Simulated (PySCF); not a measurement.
PySCF input:

```python
from pyscf import gto, scf, dft

mol = gto.M(
    atom='''
    Mg   -0.00000000   -0.00000000   -1.77413315
    Br    0.00000000    0.00000000    0.60827422
    ''',
    basis='def2-tzvpd',
    charge=0,
    spin=1,
    symmetry='C2v',
    verbose=4,
)

mf = dft.UKS(mol, xc='tpss').density_fit(auxbasis='def2-universal-jkfit')
mf.grids.level = 3
mf.conv_tol = 1e-9
mf.max_cycle = 100
mf.max_memory = 1500
mf.kernel()
if not mf.converged:
    mf = mf.newton()
    mf.kernel(mf.make_rdm1())
mf.analyze()
```

**Question.** Predict the final energy.

**Answer.** -2774.20656 Eh (TPSS/def2-TZVPD).
